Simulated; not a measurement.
Input (B3LYP-D3(BJ)/def2-TZVP):

Input:
```yaml
crystal:
  periodic: [false, false, false]
  atoms:
    - {symbol: C, position_ang: [-0.21520906, 1.36404049, -0.55646348]}
    - {symbol: C, position_ang: [-0.15495602, -0.15099729, -0.41163096]}
    - {symbol: C, position_ang: [-1.47687702, -0.70974701, 0.10582317]}
    - {symbol: C, position_ang: [1.04176792, -0.51983514, 0.49187081]}
    - {symbol: N, position_ang: [2.20807497, -0.02897098, -0.05288740]}
    - {symbol: H, position_ang: [0.80037570, 1.68934533, -0.77052659]}
    - {symbol: H, position_ang: [-0.54011400, 1.82103991, 0.37862900]}
    - {symbol: H, position_ang: [-0.89401969, 1.67499861, -1.35533751]}
    - {symbol: H, position_ang: [0.05217409, -0.58002959, -1.39870894]}
    - {symbol: H, position_ang: [-1.43175141, -1.79658700, 0.17745340]}
    - {symbol: H, position_ang: [-2.30503484, -0.43998497, -0.55504753]}
    - {symbol: H, position_ang: [-1.68775661, -0.31423490, 1.09996166]}
    - {symbol: H, position_ang: [0.96649161, -1.68890138, 0.63971916]}
    - {symbol: H, position_ang: [0.75075772, -0.14809989, 1.56809461]}
    - {symbol: H, position_ang: [2.98965396, -0.26942634, 0.58211535]}
basis:
  gaussian:
    orbitals: def2-TZVP
hamiltonian:
  xc: b3lyp
  dispersion: d3bj
total_charge: -1
relax: {f_tol: 0.002, max_steps: 150}
```

End of the output:

```
Atom 1 at    -0.153765    -0.145293    -0.400137 Å, force    -0.001364     0.000257     0.000601 eV/Å
Atom 2 at    -1.479764    -0.716964     0.098314 Å, force     0.000101     0.000088    -0.000278 eV/Å
Atom 3 at     1.041118    -0.544413     0.495544 Å, force    -0.000943     0.000831     0.000141 eV/Å
Atom 4 at     2.258488    -0.107194    -0.081988 Å, force     0.000766    -0.000000     0.000360 eV/Å
Atom 5 at     0.794556     1.716025    -0.783477 Å, force     0.000525    -0.000184     0.000030 eV/Å
Atom 6 at    -0.524725     1.834837     0.396000 Å, force    -0.000247     0.000247     0.000337 eV/Å
Atom 7 at    -0.922025     1.689624    -1.327287 Å, force    -0.000228    -0.000282     0.000188 eV/Å
Atom 8 at     0.065831    -0.571639    -1.387619 Å, force     0.000504    -0.000624    -0.001268 eV/Å
Atom 9 at    -1.422385    -1.805698     0.197078 Å, force     0.000144    -0.000158     0.000058 eV/Å
Atom 10 at    -2.310224    -0.479324    -0.576991 Å, force     0.000056     0.000043     0.000301 eV/Å
Atom 11 at    -1.729156    -0.308502     1.084303 Å, force    -0.000065     0.000034    -0.000014 eV/Å
Atom 12 at     0.916426    -1.664404     0.649229 Å, force    -0.000105     0.000064     0.000251 eV/Å
Atom 13 at     0.785815    -0.130931     1.518344 Å, force     0.000450    -0.000335    -0.000781 eV/Å
Atom 14 at     2.998774    -0.235542     0.611932 Å, force    -0.000166     0.000158    -0.000146 eV/Å
Dipole moment:    -1.184368     0.055318     0.094707 e Å
```

It need not be the lowest isomer of its formula. Whether it binds its extra electron was not tested at this geometry.
